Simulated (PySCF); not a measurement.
CaF$_{2}$, charge +1, doublet, at a GFN2-xTB geometry (such geometries of metal compounds can be far from the true shape) (a state made from the parent by changing its charge; the spin is typed, not shown lowest). Base run: PySCF with SVWN5/def2-SVP.

PySCF was given this input:
```python
from pyscf import gto, scf, dft

mol = gto.M(
    atom='''
Ca    0.616942   -0.101181   -0.231655
F    -0.865299    1.211631   -0.701577
F    -0.505683   -0.986784    1.216365
''',
    basis='def2-svp',
    charge=1,
    spin=1,
    verbose=4,
)

mf = dft.UKS(mol)
mf.xc = 'lda,vwn'
mf.kernel()
mf.analyze()
```

Each row names what was changed in the base input (with any setting that the change needs).

| change | ΔE vs base (eV) | outcome |
|---|---|---|
| base | 0.00 | converged |
| charge = 3; multiplicity = 2 | - | not converged |
| charge = 1; multiplicity = 6 | - | not converged |
| charge = 1; multiplicity = 4 | - | not converged |
| charge = 2; multiplicity = 3 | - | not converged |
| charge = 2; multiplicity = 3; reference = restricted open-shell | - | not converged |
| charge = 2; multiplicity = 1 | - | not converged |
| charge = 0; multiplicity = 1 | -10.49 | converged |
| charge = 1; multiplicity = 4; reference = restricted open-shell | - | not converged |
| charge = 1; multiplicity = 6; reference = restricted open-shell | - | not converged |
| reference = restricted open-shell | - | not converged |

Open shells are given as the SCF converged; they aren't shown to be the lowest states, and a large step between rows can be another state.

All states are at the same geometry, so the differences are vertical. Another spin state of an ion may lie lower. Anions depend strongly on diffuse functions, and one that lies above the neutral species isn't bound at this level. A row whose <S^2> is well above S(S+1) is a mixture of spin states.
